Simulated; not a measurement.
Reaction (redistribution): `Cl[SiH2][SiH2][GeH3]` + `[F][Al]1[CH2][SiH2]1` → `F[SiH2][SiH2]Cl` + `[GeH3][Al]1[CH2][SiH2]1`

Computed with an electronic-structure code on PBE0-D4/def2-TZVP structures; ΔE is electronic, products minus reactants. CCSD(T)/CBS is the MP2 limit (def2-TZVPP, def2-QZVPP) plus CCSD(T) − MP2 in def2-TZVPP, frozen cores. This one scheme is used for every species. DFT in def2-TZVPP. For Ge outer-core shells are correlated without core-valence functions, which leaves a few kJ/mol of doubt a bond. Scalar relativity is left out up to krypton. One conformer a species, not always the lowest.

`Cl[SiH2][SiH2][GeH3]`:

```xyz
11

Cl   -2.547    1.272   -0.157
Si   -1.771   -0.604   -0.545
Si    0.540   -0.389   -0.803
Ge    1.443    0.738    1.090
H    -2.105   -1.475    0.610
H    -2.450   -1.130   -1.757
H     1.142   -1.746   -0.932
H     0.824    0.379   -2.045
H     0.888    2.167    1.168
H     1.059   -0.014    2.375
H     2.976    0.801    0.997
```

`[F][Al]1[CH2][SiH2]1`:

```xyz
8

F    -1.207    1.962   -2.079
Al   -0.684    0.939   -0.904
C     0.837   -0.126   -0.386
Si   -0.539   -0.420    0.961
H     1.582    0.576    0.019
H     1.359   -0.973   -0.827
H    -1.155   -1.769    0.826
H    -0.193   -0.189    2.391
```

`F[SiH2][SiH2]Cl`:

Cartesian coordinates in Å:
```
F 0.382 1.453 1.807
Si 0.872 0.395 0.703
Si -0.941 -0.300 -0.611
Cl -0.135 -1.639 -1.961
H 1.899 1.050 -0.146
H 1.471 -0.768 1.407
H -1.562 0.812 -1.372
H -1.987 -1.003 0.173
```

`[GeH3][Al]1[CH2][SiH2]1`:

```xyz
11

Ge    1.904   -0.314   -1.809
Al    0.024   -0.152   -0.214
C    -0.516    0.708    1.461
Si   -2.026   -0.327    0.890
H     1.477    0.241   -3.181
H     3.146    0.470   -1.350
H     2.319   -1.782   -2.018
H    -0.003    0.239    2.311
H    -0.637    1.771    1.662
H    -2.527   -1.371    1.825
H    -3.160    0.517    0.422
```

```csv
species,PBE energy (Eh)
`Cl[SiH2][SiH2][GeH3]`,-3119.65461
`[F][Al]1[CH2][SiH2]1`,-671.94014
`F[SiH2][SiH2]Cl`,-1141.02129
`[GeH3][Al]1[CH2][SiH2]1`,-2650.55672
```

(1) Work out ΔE.

Largest T1 diagnostic among the species: 0.014.

## Answers

(1) ΔE = (-1141.02129) + (-2650.55672) − (-3119.65461) − (-671.94014) = 0.01674 Eh = +0.46 eV. CCSD(T)/CBS gives +0.48 eV.

In def2-TZVPP, CCSD(T) changes the Hartree–Fock value by +0.17 eV (the triples alone add +0.02 eV) and MP2 changes it by +0.21 eV. The D4 term adds +0.06 eV with B3LYP and +0.03 eV with PBE0; it sums over pairs of atoms, weighted by their polarisabilities, and B3LYP, whose exchange is more repulsive, gets the larger term.

B3LYP here is the variant with VWN-RPA as its local correlation; programs differ in this.

Wall-clock times of runs on species here (8 to 11 atoms): PBE0-D4/def2-TZVPP single point (4 runs), 1.6 to 4.5 s each on 2 to 4 threads; CCSD(T)/def2-QZVPP single point, 22 s on one NVIDIA H100 GPU, with 2 threads; MP2/def2-QZVPP single point (3 runs), 11 to 37 s each on 2 to 4 threads; PBE0-D4/def2-TZVP relaxation (4 runs), 18 to 66 s each on 2 to 4 threads; PBE0-D4/def2-TZVP vibrational analysis, 54 s on 2 threads; CCSD(T)/def2-TZVPP single point (4 runs), 11 s to 3.2 min each on 2 to 4 threads, plus one NVIDIA H100 GPU for one of the runs. They ran on various AMD EPYC, Arm Neoverse and Intel Xeon processors. The hosts and some GPUs were shared with other jobs. The program was a development build.
